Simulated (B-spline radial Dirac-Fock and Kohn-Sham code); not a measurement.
**X-ray scattering factor of Cm²⁸⁺**

System: the Cm²⁸⁺ ion, configuration [Xe] 4f14.

Input file task.json (cfg lists n, l and occupation; rrms is the nuclear radius in fm):

```json
{"items": [{
  "Z": 96,
  "q": 28,
  "cfg": [[1, 0, 2], [2, 0, 2], [2, 1, 6], [3, 0, 2], [3, 1, 6], [3, 2, 10], [4, 0, 2], [4, 1, 6], [4, 2, 10], [4, 3, 14], [5, 0, 2], [5, 1, 6]],
  "A": 247,
  "rrms": 5.8153,
  "do": ["scatter"],
  "s": [0.0, 0.05, 0.1, 0.15, 0.2, 0.25, 0.3, 0.35, 0.4, 0.45, 0.5, 0.6, 0.7, 0.8, 0.9, 1.0, 1.1, 1.2, 1.4, 1.6, 1.8, 2.0, 2.5, 3.0, 3.5, 4.0, 5.0, 6.0],
  "pz": [0, 0.1, 0.2, 0.3, 0.4, 0.5, 0.6, 0.8, 1.0, 1.2, 1.4, 1.6, 1.8, 2.0, 2.5, 3.0, 4.0, 5.0, 7.0, 10.0, 15.0, 20.0, 30.0, 40.0, 60.0, 100.0],
  "hv_scatter": [2000, 5000, 8047.8, 17479.3, 20000, 50000, 100000, 1000000]
}]}
```

Command: `python xray_run.py task.json out`

Calculated with a radial finite-basis atomic code, using relativistic Hartree-Fock (Dirac-Fock) wave functions, averaged over the configuration. f₀ is the Fourier transform of the spherical electron density, S the Waller-Hartree incoherent function, and s = sin θ/λ.

| s (Å⁻¹) | f₀ | S |
| --- | --- | --- |
| 0 | 68.000 | 0.000 |
| 0.05 | 67.859 | 0.122 |
| 0.1 | 67.440 | 0.481 |
| 0.15 | 66.753 | 1.060 |
| 0.2 | 65.813 | 1.830 |
| 0.25 | 64.643 | 2.757 |
| 0.3 | 63.266 | 3.805 |
| 0.35 | 61.714 | 4.941 |
| 0.4 | 60.015 | 6.134 |
| 0.45 | 58.202 | 7.361 |
| 0.5 | 56.306 | 8.604 |
| 0.6 | 52.380 | 11.095 |
| 0.7 | 48.445 | 13.552 |
| 0.8 | 44.655 | 15.942 |
| 0.9 | 41.109 | 18.227 |
| 1 | 37.857 | 20.372 |
| 1.1 | 34.911 | 22.357 |
| 1.2 | 32.257 | 24.182 |
| 1.4 | 27.733 | 27.443 |
| 1.6 | 24.083 | 30.363 |
| 1.8 | 21.156 | 33.068 |
| 2 | 18.845 | 35.610 |
| 2.5 | 15.082 | 41.340 |
| 3 | 12.880 | 46.039 |
| 3.5 | 11.124 | 49.609 |
| 4 | 9.493 | 52.294 |
| 5 | 6.912 | 56.115 |
| 6 | 5.474 | 58.787 |

f₀ starts at the number of electrons, 68, and has fallen to half at s ≈ 1.13 Å⁻¹. The sum of ⟨r²⟩ over the electrons is 7.656 bohr².
